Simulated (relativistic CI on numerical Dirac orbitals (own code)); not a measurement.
## Energy levels of Am XLVI

These numbers are calculated, not measured: Dirac-Coulomb-Breit CI, KLI orbitals optimised for each configuration, model QED (radiative potential, 1s self-energy scaled to tabulated hydrogen-like ionisation energies), unscaled Slater integrals (own radial code, finite nucleus).

CI space (outside the closed core [Ar] 3d10): 4s2 4p6 4d10 4f4, 4s2 4p6 4d9 4f5, 4s2 4p6 4d10 4f3 5s, 4s2 4p5 4d10 4f5, 4s2 4p6 4d10 4f3 5p, 4s2 4p6 4d10 4f2 5s2, 4s 4p6 4d10 4f5, 4s2 4p6 4d10 4f2 5s 5p, 4s2 4p6 4d10 4f3 5d, 4s2 4p6 4d9 4f4 5s, 4s2 4p6 4d10 4f2 5p2, 4s2 4p6 4d10 4f2 5s 5d, 4s2 4p6 4d9 4f3 5s2, 4s2 4p6 4d10 4f3 5f, 4s2 4p6 4d10 4f2 5p 5d, 4p6 4d10 4f6, 4s2 4p6 4d10 4f3 5g, 4s2 4p6 4d10 4f3 6s, 4s2 4p6 4d10 4f3 6p, 4s2 4p6 4d10 4f3 6d. Levels of other configurations are missing.

The lowest level is 4s2 4p6 4d10 4f4 5I_4, with 46 % of that term; Hund's rules for 4s2 4p6 4d10 4f4 give 5I with J = 4, in agreement.

```csv
No.,Configuration,Term,J,E (cm⁻¹),%,Next component (%)
1,4s2 4p6 4d10 4f4,5I,4,0,46,37 3H
2,4s2 4p6 4d10 4f4,3F,2,50894,36,18 3D
3,4s2 4p6 4d10 4f4,5I,5,106563,73,22 3H
4,4s2 4p6 4d10 4f4,5I,4,138017,32,21 3G
5,4s2 4p6 4d10 4f4,3K,6,146530,39,39 5I
6,4s2 4p6 4d10 4f4,5F,1,147603,62,32 3D
7,4s2 4p6 4d10 4f4,3P,0,152446,56,33 5D
8,4s2 4p6 4d10 4f4,3K,7,156833,36,34 3L
9,4s2 4p6 4d10 4f4,3G,3,161176,43,27 5F
10,4s2 4p6 4d10 4f4,3M,8,163422,30,25 1L
11,4s2 4p6 4d10 4f4,5G,2,164745,42,15 3F
12,4s2 4p6 4d10 4f4,5G,3,170961,41,28 3F
13,4s2 4p6 4d10 4f4,3P,2,179333,30,25 5S
14,4s2 4p6 4d10 4f4,3G,5,198090,25,22 3I
15,4s2 4p6 4d10 4f4,3F,4,226408,24,22 5F
16,4s2 4p6 4d10 4f4,5I,6,243000,52,34 3K
17,4s2 4p6 4d10 4f4,5D,1,249703,65,35 3P
18,4s2 4p6 4d10 4f4,5G,4,259955,26,17 3F
19,4s2 4p6 4d10 4f4,5I,7,263305,52,37 3L
20,4s2 4p6 4d10 4f4,3H,6,271799,34,21 3K
21,4s2 4p6 4d10 4f4,3M,8,274988,39,33 5I
22,4s2 4p6 4d10 4f4,5G,5,279632,31,25 3G
23,4s2 4p6 4d10 4f4,5D,2,282892,31,17 5S
24,4s2 4p6 4d10 4f4,3H,4,283579,29,22 5G
25,4s2 4p6 4d10 4f4,5D,3,286314,26,19 3D
26,4s2 4p6 4d10 4f4,3I,5,289946,23,19 5F
27,4s2 4p6 4d10 4f4,5F,2,291801,45,32 1D
28,4s2 4p6 4d10 4f4,3G,3,294206,44,26 5F
29,4s2 4p6 4d10 4f4,3P,1,302187,62,24 5F
30,4s2 4p6 4d10 4f4,3M,9,308058,71,29 3L
```

Energies count from the lowest computed level.

The mean weight of the leading LS term, summed over parents, in these 30 levels is 42 %, and that of the leading jj configuration (from the same eigenvectors) 88 %, so the LS labels are nominal.

At this charge energies of transitions that change n are usually good to better than 1 %, and those within a shell (Δn = 0) to a few per cent.

LS names give the leading component of a level, which can be under half, so a name can repeat, a term be missing and a line seem to break the LS rules.

The calculation behind this needed 15 s on one thread (processor not recorded).
